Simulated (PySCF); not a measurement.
Geometries of 3 isomers of C2H8O2Si, from PBE0-D3(BJ)/def2-SVP geometry optimisation, gas phase in PySCF 2.14.0. One conformer each, no zero-point energy, no frequencies.

Problem. Which isomer lies lowest at this level?
A.
```xyz
13
angstrom
C      2.105    0.262    0.323
O      1.123    0.615   -0.614
Si    -0.081   -0.407   -1.118
O     -1.135   -0.794    0.101
C     -2.028    0.111    0.691
H      2.673   -0.633    0.008
H      1.670    0.056    1.317
H      2.815    1.097    0.425
H     -0.782    0.336   -2.200
H      0.485   -1.711   -1.556
H     -2.583    0.699   -0.063
H     -2.761   -0.450    1.290
H     -1.509    0.820    1.360
```
B.
```xyz
13
angstrom
C     -1.487    0.593    0.112
Si     0.099   -0.375   -0.122
C      1.596    0.715    0.027
O      0.133   -1.626    0.989
O      0.184   -1.064   -1.635
H     -1.531    1.075    1.102
H     -2.376   -0.050    0.007
H     -1.564    1.388   -0.647
H      1.623    1.455   -0.788
H      2.514    0.112   -0.031
H      1.602    1.259    0.985
H     -0.517   -1.584    1.694
H     -0.284   -1.899   -1.730
```
C.
```xyz
13
angstrom
C     -1.659    0.169   -0.846
O     -0.670   -0.814   -0.691
C     -0.231   -0.978    0.613
O      0.535    0.095    1.065
Si     1.845    0.664    0.184
H     -1.310    1.164   -0.520
H     -1.915    0.216   -1.913
H     -2.571   -0.085   -0.272
H      0.359   -1.912    0.615
H     -1.084   -1.081    1.311
H      2.638    1.494    1.132
H      1.415    1.511   -0.968
H      2.665   -0.480   -0.318
```

Solution. B. That is `C[Si](C)(O)O`, 43.0 kcal/mol below the next.

| SMILES | atoms numbered as above | E (Eh) | relative (kcal/mol) | relative (kJ/mol) | dipole (D) |
| --- | --- | --- | --- | --- | --- |
| C[Si](C)(O)O | [CH3:1][Si:2]([CH3:3])([OH:4])[OH:5] | -520.44451 | 0.0 | 0.0 | 2.16 |
| CO[SiH2]OC | [CH3:1][O:2][SiH2:3][O:4][CH3:5] | -520.37594 | 43.0 | 180.0 | 0.97 |
| COCO[SiH3] | [CH3:1][O:2][CH2:3][O:4][SiH3:5] | -520.33207 | 70.6 | 295.2 | 0.82 |

As drawn, the lowest has an O–H bond and an Si–C bond, which the highest lacks.

Time and hardware: 3 timed runs behind this (PBE0-D3(BJ)/def2-SVP geometry optimisation; inputs of 13 atoms) took 73 s to 2.7 min of wall time each, on one thread of Arm Neoverse V1 or Intel Xeon Platinum 8259CL. The hosts were shared with other jobs.
